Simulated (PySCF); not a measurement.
Isomers of C6H9FO2, mass 132.059 u with the commonest isotopes. Method: PySCF 2.14.0, PBE0-D3(BJ)/def2-SVP geometry optimisation, gas phase. One conformer each, none proved a minimum here; rigid rotors.

Question: Order these by dipole moment, largest first.
A. `[CH3:1][O:2][C@@H:3]1[CH:4]=[CH:5][O:6][CH2:7][C@@H:8]1[F:9]` with C1–O2–C3–C4 -150°, O2–C3–C4–C5 -102°, C4–C5–O6–C7 12°, C5–O6–C7–C8 -44°, O6–C7–C8–F9 -175°
B. `[CH3:1][O:2][C@@:3]1([F:4])[CH:5]=[CH:6][O:7][CH2:8][CH2:9]1` with C1–O2–C3–F4 62°, O2–C3–C5–C6 141°, C5–C6–O7–C8 11°, C6–O7–C8–C9 -43°, O7–C8–C9–C3 60°
C. `[CH2:1]=[CH:2][C@H:3]([CH2:4][F:5])[C:6](=[O:7])[O:8][CH3:9]` with C1–C2–C3–C4 -117°, C2–C3–C4–F5 178°, C2–C3–C6–O7 74°, C3–C6–O8–C9 178°

Answer: C (2.18 D), B (1.84 D), A (1.16 D).

Question: Order these by rotational constant A, largest first.
A. `[CH3:1][O:2][C@@:3]1([F:4])[CH:5]=[CH:6][O:7][CH2:8][CH2:9]1` with C1–O2–C3–F4 62°, O2–C3–C5–C6 141°, C5–C6–O7–C8 11°, C6–O7–C8–C9 -43°, O7–C8–C9–C3 60°
B. `[CH2:1]=[CH:2][C@H:3]([CH2:4][F:5])[C:6](=[O:7])[O:8][CH3:9]` with C1–C2–C3–C4 -117°, C2–C3–C4–F5 178°, C2–C3–C6–O7 74°, C3–C6–O8–C9 178°
C. `[CH3:1][O:2][C@@H:3]1[CH:4]=[CH:5][O:6][CH2:7][C@@H:8]1[F:9]` with C1–O2–C3–C4 -150°, O2–C3–C4–C5 -102°, C4–C5–O6–C7 12°, C5–O6–C7–C8 -44°, O6–C7–C8–F9 -175°
D. `C[C@@H]1O[C@H](F)C12COC2`

Answer: A (3245 MHz), C (2641 MHz), D (2304 MHz), B (1802 MHz).

Question: Order these by out-of-plane moment Σ m c² = (Ia + Ib − Ic)/2, largest first.
A. `C[C@@H]1O[C@H](F)C12COC2`
B. `[CH3:1][O:2][C@@:3]1([F:4])[CH:5]=[CH:6][O:7][CH2:8][CH2:9]1` with C1–O2–C3–F4 62°, O2–C3–C5–C6 141°, C5–C6–O7–C8 11°, C6–O7–C8–C9 -43°, O7–C8–C9–C3 60°
C. `[CH2:1]=[CH:2][C@H:3]([CH2:4][F:5])[C:6](=[O:7])[O:8][CH3:9]` with C1–C2–C3–C4 -117°, C2–C3–C4–F5 178°, C2–C3–C6–O7 74°, C3–C6–O8–C9 178°
D. `[CH3:1][O:2][C@@H:3]1[CH:4]=[CH:5][O:6][CH2:7][C@@H:8]1[F:9]` with C1–O2–C3–C4 -150°, O2–C3–C4–C5 -102°, C4–C5–O6–C7 12°, C5–O6–C7–C8 -44°, O6–C7–C8–F9 -175°
E. `[CH3:1][C@@H:2]1[O:3][CH2:4][CH2:5][C:6](=[O:7])[C@@H:8]1[F:9]` with C1–C2–O3–C4 177°, C2–O3–C4–C5 62°, O3–C4–C5–C6 -56°, C4–C5–C6–O7 -119°

Answer: A (70.76 u·Å²), E (61.03 u·Å²), B (59.36 u·Å²), C (56.19 u·Å²), D (34.20 u·Å²).

```
                  SMILES  point group  Ia (u·Å²)  Ib (u·Å²)  Ic (u·Å²)      κ  μa (D)  μb (D)  μc (D)
      CO[C@@]1(F)C=COCC1           C1     155.72     406.02     443.02  -0.90    0.31    1.54    0.96
C[C@@H]1O[C@H](F)C12COC2           C1     219.31     335.74     413.54  -0.48    0.12    1.52    0.83
C[C@@H]1OCCC(=O)[C@@H]1F           C1     216.02     324.57     418.53  -0.38    1.04    1.32    0.51
  CO[C@@H]1C=COC[C@@H]1F           C1     191.34     348.97     471.91  -0.52    0.18    0.45    1.05
     C=C[C@H](CF)C(=O)OC           C1     280.43     390.88     558.93  -0.13    0.31    1.97    0.87
```

Timing: 5 timed runs behind this (PBE0-D3(BJ)/def2-SVP geometry optimisation; inputs of 18 atoms) took 71 s to 7.1 min of wall time each (median 3.2 min), on one thread of various Arm Neoverse and Intel Xeon processors (where recorded). Some hosts were shared with other jobs.
